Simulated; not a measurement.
Harmonic frequencies (cm⁻¹) at PBE0-D4/def2-TZVP from the program: 93, 131, 156, 217, 353, 514, 600, 647, 802, 1550, 3507, 3611.

Each molecule was computed in one conformer, which needn't be the lowest.

(1) Which molecule is it?
A. `[NH2][AlH]`•
B. `N#C[SiH]F`•
C. `O[Si](O)O`•
D. `[NH2][Sn]([F])[Cl]`•

Results:

(1) D.

Wall times of runs on species here: PBE0-D4/def2-TZVP vibrational analysis (4 runs), 16 to 85 s each. They ran on 2 to 4 threads of Intel Xeon at 2.8 GHz (where recorded). Some shared hosts; development build.
